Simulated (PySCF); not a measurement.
One molecule, many inputs

Molecule: `ClC(Cl)[C@H]1C=CC1`, C5H6Cl2; geometry GFN2-xTB.

Geometry (Å), atoms numbered from 1 in this order:
```xyz
13

Cl   -2.341   -1.576    0.176
C    -1.532   -0.026   -0.166
Cl   -2.362    0.783   -1.517
C    -0.076   -0.250   -0.503
C     0.777    0.997   -0.512
C     1.543    0.595    0.497
C     0.816   -0.708    0.687
H    -1.658    0.606    0.715
H     0.010   -0.873   -1.394
H     0.736    1.867   -1.138
H     2.391    1.010    1.008
H     1.400   -1.606    0.496
H     0.290   -0.817    1.633
```

All runs: PySCF 2.14, non-relativistic, gas phase unless a solvent (IEF-PCM) is named; grid level 2, GIAOs and SCF threshold 1e-9 unless changed. The yardstick, PBE0/pcSseg-1, gives these isotropic shieldings σ (ppm, equivalent atoms averaged): C5 39.6, C4 130.2, C7 149.1, H11 25.19, H10 25.33, H8 26.24, H13 29.44.

Question: What do these inputs give? (1) X3LYP/pcSseg-1; grid level 0; level_shift 0.9; max_cycle 91; (2) wB97X-D/aug-cc-pVDZ; aux def2-qzvpp-jkfit

Answer: 
```
run    outcome  functions  wall time    C5     C4     C7    H11    H10     H8    H13
  1  converged        163       23 s  34.3  123.4  143.5  25.33  25.46  26.27  29.54
  2  converged        223       59 s  59.4  142.6  162.4  25.25  25.35  26.23  29.63
```

Times are on 1 thread of an Arm Neoverse N1, shared host.

Question: Comment on the technical settings and failures.

Answer: 
- Run 1: The functional differs from the yardstick's, which in itself moves the values. Grid level 0 is coarse; it adds numerical noise and can break the equality of equivalent atoms. The level shift, cycle limit change the path of the SCF (27 cycles), not the solution, provided the same state is reached.
- Run 2: The functional and orbital basis differ from the yardstick's, which in itself moves the values. The other auxiliary basis adds little: it changes only the density-fitting error.

Run 1 was set up unsoundly or failed; its numbers aren't to be quoted as properties of the molecule.
